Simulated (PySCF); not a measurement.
## PBE on Th⁴⁹⁺ (thorium, charge +49)

Configuration: [Kr] 4d5, high-spin 6S determinant. Computed with PySCF 2.14 in an even-tempered Gaussian basis (18 s from 6.1 bohr⁻², ratio 2.5; 14 p from 8 bohr⁻², ratio 2.5; 8 d from 8 bohr⁻², ratio 2.5; 4 f from 36 bohr⁻², ratio 2.7; 3 g from 54 bohr⁻², ratio 2.7), with the spin-free X2C one-electron Hamiltonian (Gaussian nucleus).

| Item | Value |
| --- | --- |
| Total energy | -24764.38 hartree |
| One-electron energy | -29541.33 hartree |
| Hartree (Coulomb) energy | 5143.92 hartree |
| Exchange-correlation energy | -366.98 hartree |
| ⟨S²⟩ | 8.7500 |
| ⟨L²⟩ | 0.000 |
| Sum of ⟨r⟩ | 7.229 bohr |
| Sum of ⟨r²⟩ | 1.985 bohr² |

| shell | electrons | mean orbital energy (hartree) | rms radius, mean of both spins (bohr) |
| --- | --- | --- | --- |
| 1s α | 1 | -4112.17394 | 0.0158 |
| 1s β | 1 | -4112.16977 | 0.0158 |
| 2s α | 1 | -835.53929 | 0.0639 |
| 2s β | 1 | -835.26397 | 0.0639 |
| 2p α | 3 | -718.82858 | 0.0600 |
| 2p β | 3 | -718.59694 | 0.0600 |
| 3s α | 1 | -274.25802 | 0.162 |
| 3s β | 1 | -274.12451 | 0.162 |
| 3p α | 3 | -241.33184 | 0.165 |
| 3p β | 3 | -241.18418 | 0.165 |
| 3d α | 5 | -210.44192 | 0.151 |
| 3d β | 5 | -210.21237 | 0.151 |
| 4s α | 1 | -124.71414 | 0.326 |
| 4s β | 1 | -124.05420 | 0.326 |
| 4p α | 3 | -112.59778 | 0.344 |
| 4p β | 3 | -111.95753 | 0.344 |
| 4d α | 5 | -100.50623 | 0.343 |

Spin-orbit coupling, which splits the p, d and f shells strongly at this Z, is absent. Spin-orbit coupling is strong in this species (close to jj coupling), so the high-spin LS determinant is a model state, not a physical level.

Densities and radii are taken from the X2C orbitals without a picture-change correction, which distorts them close to the nucleus.
